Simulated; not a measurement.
The numbers below are computed, except where a source is named.
Rf2+, configuration [Rn] 5f14 7s2.

Code: a radial shooting solver on a logarithmic mesh with Libxc functionals. Model: scalar-relativistic Kohn-Sham, LDA (Slater exchange, Perdew-Wang correlation), spin-polarised, spherical densities, finite nucleus; Fermi nuclear charge, rms radius 5.95 fm (estimated from 0.836 A^(1/3) + 0.57 fm); hard spherical wall at 3.5 bohr.

Energy parts (Ry):
part                        energy
total                  -76882.4439
kinetic                 96128.1702
electron-nucleus      -199822.9577
Hartree                 27961.0201
exchange-correlation    -1148.6766

Orbitals (lengths in bohr, moments of r in powers of bohr; <r^-3> diverges for s and p1/2; r(max) is where P^2 peaks):
orbital  occ.  eigenvalue (Ry)    r(max)   <1/r>      <r^2>  <r^-3>
1s          2        -11579.38  0.006359   156.1  0.0001814       -
2s          2        -2276.332   0.03950   36.89   0.002663       -
2p          6        -1794.865   0.03522   28.35   0.002578   81600
3s          2        -597.2122    0.1130   13.39    0.01715       -
3p          6        -467.1079    0.1191   11.04    0.01950   20790
3d         10        -375.0499   0.09803   10.07    0.01646    2028
4s          2        -163.3854    0.2504   5.873    0.07727       -
4p          6        -121.1189    0.2741   4.960    0.09399    5825
4d         10        -86.05740    0.2765   4.465     0.1014   529.6
4f         14        -51.50228    0.2348   4.123    0.09411   123.3
5s          2        -39.48411    0.5048   2.749     0.3081       -
5p          6        -25.70533    0.5693   2.306     0.4037    1566
5d         10        -13.44100    0.6318   1.944     0.5381   120.9
6s          2         -6.71016     1.046   1.171      1.456       -
6p          6         -3.48949     1.282  0.8977      2.300   245.2
5f         14         -2.29509    0.7427   1.407      1.053   16.35
6d          0         -0.86845     1.747  0.6593      3.763   12.45
7s          2         -0.66124     2.248  0.6023      4.939       -
7p          0          0.69997     2.494  0.6164      5.289   145.0
6f          0          1.40444     2.341  0.5925      5.131   3.372

The highest occupied level is 7s at -8.997 eV. The configuration is held as typed, so some empty levels lie below it. The electron density at the nucleus is 1.942e+07 e/bohr^3 (large components only).

Run time: the run behind this took 0.43 s of wall time on one thread (processor not recorded).
